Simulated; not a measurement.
A set of 12 reactions (group exchange), with CCSD(T)/CBS values in kJ/mol:

```json
{"reaction": "`O[CH2][In]([OH])[Cl]` + `CCO` → `CC(O)CO` + `[OH][InH][Cl]`", "ΔE": "-21.1"}
{"reaction": "`CO[Si](N)(O)F` + CH₄ → `CO[Si](C)(N)F` + H₂O", "ΔE": "113.0"}
{"reaction": "`C[Se][GeH2][Cl]` + `[CH3][GaH2]` → `[CH3][GaH][Se]C` + `[Cl][GeH3]`", "ΔE": "-55.2"}
{"reaction": "`[AlH2][O][GaH][CH]=S` + SiH₄ → `[AlH2][O][GaH][SiH3]` + `C=S`", "ΔE": "-16.5"}
{"reaction": "`C[CH](O)[GeH3]` + `C=CF` → `C=[C](F)[GeH3]` + `CCO`", "ΔE": "-9.4"}
{"reaction": "`[CH3][Sc]([NH2])[OH]` + `FC(Cl)Cl` → `[CH3][Sc]([NH2])[Cl]` + `OC(F)Cl`", "ΔE": "-81.1"}
{"reaction": "`CCCC=O` + `B[SiH2]C` → `B[SiH](C)CC` + `CC=O`", "ΔE": "-27.6"}
{"reaction": "`C=[C]([GaH2])CSC` + CH₃SH → `CSCCS` + `C=[CH][GaH2]`", "ΔE": "31.5"}
{"reaction": "`FC[SiH2][SeH]` + CH₃OH → `OC[SiH2][SeH]` + `CF`", "ΔE": "-5.7"}
{"reaction": "`FC[SiH2][SeH]` + `C1CSC1` → `[SeH]C1CCS1` + `FC[SiH3]`", "ΔE": "98.9"}
{"reaction": "`FC[SiH2][SeH]` + `[F][SnH3]` → `FC[SiH2][SnH2][F]` + H₂Se", "ΔE": "35.3"}
{"reaction": "`[CH3][SnH]([F])[SeH]` + `[BH2][AlH][OH]` → `[OH][AlH][BH][SeH]` + `[CH3][SnH2][F]`", "ΔE": "-22.9"}
```

Calculated with an electronic-structure code (gas phase, PBE0-D4/def2-TZVP geometries, no zero-point term in ΔE). CCSD(T)/CBS adds triple-zeta CCSD(T) − MP2 to the extrapolated MP2 energy (def2 sets, frozen cores). This one scheme is used for every species. Functionals use def2-TZVPP. B3LYP here is the variant with VWN-RPA as its local correlation; programs differ in this. def2 core potentials past Kr. For Ga, Ge, In, Sc, Se, Sn outer-core shells are correlated without core-valence functions, which leaves a few kJ/mol of doubt a bond. Scalar relativity is left out up to krypton. One conformer a species, not always the lowest. Close contacts that the SMILES don't draw, and that count in the energies: S···Ga 2.61 Å in `C=[C]([GaH2])CSC`.

**Question.** Give the mean, mean absolute and largest difference (level minus CCSD(T)/CBS, kJ/mol) for: PBE-D4, PBE0-D4, B3LYP-D4, ωB97M-V, B2PLYP, B3LYP, SCS-MP2/def2-TZVPP, CCSD/def2-TZVPP, CCSD(T)/def2-TZVPP, HF/def2-QZVPP, MP2/def2-QZVPP, SCS-MP2/def2-QZVPP, HF/CBS(def2), CCSD/CBS(def2). (An estimate is asked.)

**Answer.** Computed: 
```tsv
level	mean	mean absolute	largest
PBE-D4	-1.9	6.2	-13.6
PBE0-D4	-2.0	4.6	-12.3
B3LYP-D4	-0.3	3.1	7.2
ωB97M-V	-0.7	2.8	-6.8
B2PLYP	0.1	2.9	7.6
B3LYP	-0.2	4.9	-9.8
SCS-MP2/def2-TZVPP	0.8	3.2	7.1
CCSD/def2-TZVPP	-1.1	2.9	-7.4
CCSD(T)/def2-TZVPP	-1.3	2.7	-9.5
HF/def2-QZVPP	0.2	13.3	-31.6
MP2/def2-QZVPP	1.4	2.6	6.7
SCS-MP2/def2-QZVPP	1.5	3.0	6.9
HF/CBS(def2)	0.2	13.4	-31.6
CCSD/CBS(def2)	0.2	1.9	5.2
```

The largest T1 diagnostic in the set is 0.016, for `C=S` (customary mark 0.02).

CCSD(T)/CBS is a level of theory with its own doubt, and the functionals carry their triple-zeta basis error, so these figures describe this set and don't rank the functionals.

Wall times of runs on species here (3 to 16 atoms): PBE-D4/def2-TZVPP single point (45 runs), 0.25 to 4.4 s each on 2 to 4 threads, plus one NVIDIA H100 GPU for 2 of the runs; B3LYP-D4/def2-TZVPP single point (45 runs), 0.25 to 9 s each on 2 to 4 threads, plus one NVIDIA H100 GPU for 2 of the runs; wB97M-V/def2-TZVPP single point (45 runs), 0.55 to 19 s each on 2 to 4 threads, plus one NVIDIA H100 GPU for 2 of the runs; CCSD(T)/def2-QZVPP single point (8 runs), 1.4 to 87 s each on 2 to 4 threads; PBE0-D4/def2-TZVP relaxation (45 runs), 0.8 to 90 s each on 2 to 4 threads, plus one NVIDIA H100 GPU for 3 of the runs; PBE0-D4/def2-TZVP vibrational analysis (42 runs), 0.8 s to 4.2 min each on 2 to 4 threads, plus one NVIDIA H100 GPU for one of the runs. They ran on various AMD EPYC, Arm Neoverse and Intel Xeon processors (where recorded). Some hosts and some GPUs were shared, and the program was a development build.
